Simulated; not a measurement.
Excited configurations of Ac I: one electron is placed in a higher orbital outside [Rn] 7s2. The ground configuration is [Rn] 6d1 7s2. Method: Dirac Kohn-Sham, PBE, spin-unpolarised, spherical densities, finite nucleus; open shells fill j = l - 1/2 first; Fermi nuclear charge, rms radius 5.6697 fm; computed with a radial shooting solver on a logarithmic mesh with Libxc functionals. Excitation = E - E(ground); binding = E(ion) - E, where the ion is the core of charge +1; n* = 1/sqrt(2 binding) in atomic units, and the quantum defect is n - n*.

outer orbital  excitation (eV)  binding (eV)     n*  quantum defect  eigenvalue (eV)  <r> (bohr)
6f5/2                    4.398         0.941  3.802           2.198           -0.422       16.45
7p1/2                    1.171         4.169  1.807           5.193           -2.229       5.310
7d3/2                    3.826         1.513  2.998           4.002           -0.723       11.39
7f5/2                    4.670         0.670  4.508           2.492           -0.366       27.58

The Delta-SCF ionisation energy is 5.339 eV (NIST Atomic Spectra Database: 5.380 eV, measured). Self-interaction in the functional shifts the binding energies and quantum defects, so they are the method's values and not measured ones. Spin polarisation and multiplet splitting are left out, so open shells lie too high by an amount that depends on their filling.

Beside tabulated values, note that spin-unpolarised runs miss the spin-polarisation part of the exchange energy of open shells.

Run times: 6 timed runs behind this took 0.14 to 0.21 s of wall time each (median 0.15 s), on one thread (processor not recorded).
